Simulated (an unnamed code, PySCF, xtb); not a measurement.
Reaction 2 R1 + R2 → 2 P1 + P2, each structure at its B3LYP-D3(BJ)/def2-TZVP stationary point, reached from a drawn start (curvature not checked).
P1, H2O (SMILES O) (charge 0, multiplicity 1):
```xyz
3

O      0.0000     0.0000     0.3896
H      0.0000     0.7650    -0.1949
H      0.0000    -0.7650    -0.1949
```
R1, H2S (SMILES S) (charge 0, multiplicity 1, Z-matrix in Å and degrees):
```
S
H 1 1.3426
H 1 1.3426 2 92.55
```
R2: C3H8O2 (SMILES COCOC), charge 0, multiplicity 1.
P2: C3H8S2 (SMILES CSCSC), charge 0, multiplicity 1.

```
level                     reaction energy (kJ/mol)  minus CCSD(T)/cc-pV(T+d)Z
------------------------  ------------------------  -------------------------
GFN2-xTB                                      40.9                      140.9
HF/cc-pV(D+d)Z                               -28.3                       71.7
HF/cc-pV(T+d)Z                               -57.0                       43.0
HF/cc-pV(Q+d)Z                               -63.4                       36.6
BLYP-D4/def2-TZVPP                          -109.1                       -9.1
revPBE/def2-TZVPP                           -114.7                      -14.7
revPBE-D4/def2-TZVPP                        -130.8                      -30.8
r2SCAN/def2-TZVPP                           -110.7                      -10.7
r2SCAN-D3(BJ)/def2-TZVPP                    -113.5                      -13.5
B97M-V/def2-TZVPP                           -102.9                       -2.9
B3LYP/def2-TZVPP                             -92.0                        8.0
PBE0-D4/def2-TZVPP                          -122.8                      -22.8
M06-2X/def2-TZVPP                           -103.5                       -3.5
CAM-B3LYP/def2-TZVPP                         -82.9                       17.1
wB97M-V/def2-TZVPP                          -110.9                      -10.9
B2PLYP-D4/def2-TZVPP                        -112.1                      -12.1
MP2/cc-pV(Q+d)Z                             -145.1                      -45.1
SCS-MP2/cc-pV(T+d)Z                         -106.8                       -6.8
CCSD/cc-pV(T+d)Z                             -93.0                        7.0
CCSD(T)/cc-pV(T+d)Z                         -100.0                        0.0
```

 The comparison column counts from a level with limits of its own.

P less R. No zero-point or thermal terms. One arrangement of each flexible species, with no search for the lowest.

Correlated levels freeze the cores.

Run with the unnamed code (Gaussian basis) for Hartree–Fock, density functionals and correlated methods; PySCF for M06-2X and the D3/D4 terms; xtb for the GFN methods. All values are computed, each at the level named.

The unnamed code is a quantum-chemistry and plane-wave program.
